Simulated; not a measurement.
The numbers below are computed, except where a source is named.
Q: The francium ion Fr+, [Rn]. Code: a radial shooting solver on a logarithmic mesh with Libxc functionals. Model: non-relativistic Kohn-Sham, exchange-only B88, spin-polarised, spherical densities, point nucleus. Every spin shell is full or empty, so the densities are truly spherical. Functionals are evaluated on that one density, not self-consistently. Rank these orbital-free kinetic functionals by their error against the exact value of the orbitals, and give that value: Thomas-Fermi, von Weizsacker, TF + vW, TF + vW/9, TF + vW/5, LC94, revAPBEK, Perdew 92, Pearson, LKT, PG1, Ernzerhof.

A: Exact: 22475.8 hartree. From best to worst, with 100 (|E| - |E exact|)/|E exact| (equal figures are ties): LC94 +0.04, revAPBEK +0.19, Ernzerhof -0.45, Perdew 92 -0.65, TF + vW/9 -0.65, Pearson -0.80, TF + vW/5 +2.40, Thomas-Fermi -4.48, PG1 +12.02, LKT +15.43, TF + vW +29.93, von Weizsacker -65.59.

Cost: the calculation behind this took 0.33 s of wall time on one thread (processor not recorded).
